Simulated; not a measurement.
Q: All-electron calculation, scalar-relativistic Kohn-Sham, LDA (Slater exchange, Perdew-Wang correlation), spin-polarised, spherical densities, finite nucleus; open shells are filled with parallel spins first (spin-orbit coupling, left out, can overturn this in heavy ions); Fermi nuclear charge, rms radius of each element as measured or else 0.836 A^(1/3) + 0.57 fm. Program: a radial shooting solver on a logarithmic mesh with Libxc functionals. Response by self-consistent Sternheimer equations with the Hartree and adiabatic LDA kernel, the relativistic mass of each level held fixed and spin-orbit coupling left out. For heavy and open-shell atoms this level of theory can miss by tens of per cent. Rank In, Pa3+, Sr, Ra, Ir2+ (NIST ground configurations) by static dipole polarisability, largest first.

A: Ra 218.4, Sr 178.4, In 73.22, Pa3+ 12.51, Ir2+ 10.61 bohr^3.

Timing: 5 timed runs behind this took 1.1 to 2.3 s of wall time each (median 1.9 s), on one thread (processor not recorded).
